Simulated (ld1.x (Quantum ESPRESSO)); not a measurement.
Results of a calculation; reference values are marked as such.
Hardness and transferability of assorted potentials

Generated with ld1.x 7.5 (TM, RRKJ, ultrasoft, PAW), atompaw 4.2 or ONCVPSP 4.0.1. The cutoff is in Ry: for ld1.x and atompaw files where the sum of valence levels is converged to 10 mRy in a Bessel basis, for ONCV files where the hardest occupied wave has 1 mHa per electron of residual kinetic energy. The error is the largest all-electron minus pseudo excitation energy over each file’s own test configurations (ionisations up to +4, promotions, holes and added fractions of an electron), all of which were solved. The labels leave out finer settings (local radius, basis sizes, second energies), which also bear on the numbers. Spin-polarised tests are not counted. The rows are a selection from randomly drawn settings: files with unsolved tests, undetermined cutoffs or missed reference levels are left out.

```tsv
element	potential	cutoff (Ry)	largest error (meV)	bound ghosts
Sn	TM, LDA (PZ), scalar-relativistic, rc 2.15/2.15 (sp), local s, core correction no, reference 5s2 5p2	21	+300	none
Te	RRKJ, LDA (PZ), scalar-relativistic, rc 1.55/1.80/1.05 (spd), local s, core correction yes, reference 4d10 5s2 5p4	140	-460	none
Po	TM semilocal, LDA (PZ), scalar-relativistic, rc 1.70/2.20 (sp), local p, core correction yes, reference 6s2 6p3	30	-101	none
```

Task: Fill in the row for Am: TM, PBEsol, scalar-relativistic, rc 1.65/1.85/3.15/1.00 (spdf), local smoothed, core correction no, reference 5f7 6s2 6p6 6d0 7s0 7p0.

Result: cutoff 200 Ry, largest error +293 meV, bound ghosts: none.

Task: Fill in the row for P: RRKJ, LDA (PZ), non-relativistic, rc 1.45/1.90 (sp), local smoothed, core correction no, reference 3s1.75 3p3.25.

Result: cutoff 40 Ry, largest error +595 meV, bound ghosts: none.

Task: Fill in the row for Sb: TM, PBEsol, scalar-relativistic, rc 1.70/2.15 (sp), local s, core correction yes, reference 5s2 5p3.

Result: cutoff 30 Ry, largest error -137 meV, bound ghosts: none.

Run times: 6 timed runs behind this needed 1 to 12 s of wall time each (median 2.6 s), on one thread (processor not recorded).
